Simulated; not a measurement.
An input meant for closo-1,2-C2B6 (C₂H₈B₆) (charge 0, singlet).

```yaml
crystal:
  periodic: [false, false, false]
  atoms:
    - {symbol: C, position_ang: [0.728528, 0.004844, 1.175993]}
    - {symbol: C, position_ang: [-0.720217, -0.004977, 1.181061]}
    - {symbol: B, position_ang: [-0.010220, 0.815958, -1.342650]}
    - {symbol: B, position_ang: [0.000809, -0.815856, -1.342740]}
    - {symbol: B, position_ang: [-0.007806, 1.296917, 0.301712]}
    - {symbol: B, position_ang: [0.009833, -1.296936, 0.301580]}
    - {symbol: B, position_ang: [1.263183, 0.008582, -0.324491]}
    - {symbol: B, position_ang: [-1.265358, -0.008548, -0.315618]}
    - {symbol: H, position_ang: [1.327236, 0.008826, 2.094155]}
    - {symbol: H, position_ang: [-1.312536, -0.009078, 2.103348]}
    - {symbol: H, position_ang: [-0.018761, 1.607721, -2.253291]}
    - {symbol: H, position_ang: [0.003007, -1.607529, -2.253486]}
    - {symbol: H, position_ang: [-0.013453, 2.390422, 0.809608]}
    - {symbol: H, position_ang: [0.018988, -2.390488, 0.809298]}
    - {symbol: H, position_ang: [2.461083, 0.016747, -0.480903]}
    - {symbol: H, position_ang: [-2.464327, -0.016615, -0.463587]}
basis:
  gaussian: {orbitals: 6-31G}
hamiltonian: {xc: {name: PBE1PBE}}
accuracy: high
scf: {omitted_lower_state_checks: [starts]}
output: {forces: true}
```

```sh
$ dft run in.yaml --threads 4 --pin off --events-out ev --progress --plain --max-ram 4787MiB
```

It prints (some lines left out):

```
Error: YAML parse error: error: line 22 column 19: hamiltonian.xc: no functional is named "PBE1PBE"; the names, which are not case-sensitive, are SVWN5, SPW92, PBE, PBE0, PBEsol, revPBE, revPBE0, RPBE, rPW86-PBE, HSE06, wPBEh, LC-wPBE, HISS, HF, BLYP, B3LYP, B3LYP5, BHLYP, CAM-B3LYP, r2SCAN, r2SCANh, r2SCAN0, r2SCAN50, B97, wB97, wB97X, wB97X-V, B97M-V, wB97M-V, B2PLYP, B2GP-PLYP, PBE0-DH, PBE-QIDH
20 | basis:
21 |   gaussian: {orbitals: 6-31G}
22 | hamiltonian: {xc: {name: PBE1PBE}}
23 | accuracy: high
24 | scf: {omitted_lower_state_checks: [starts]}
```

Task: What is wrong with this run?

Result: The method's name isn't one that the program takes here. The input was rejected before any iteration.

Cost: the calculation behind this (16 atoms in its input) lasted 0.05 s of wall time on 4 threads of Intel Xeon at 2.5 GHz. The host was shared with other jobs. The program was a development build.
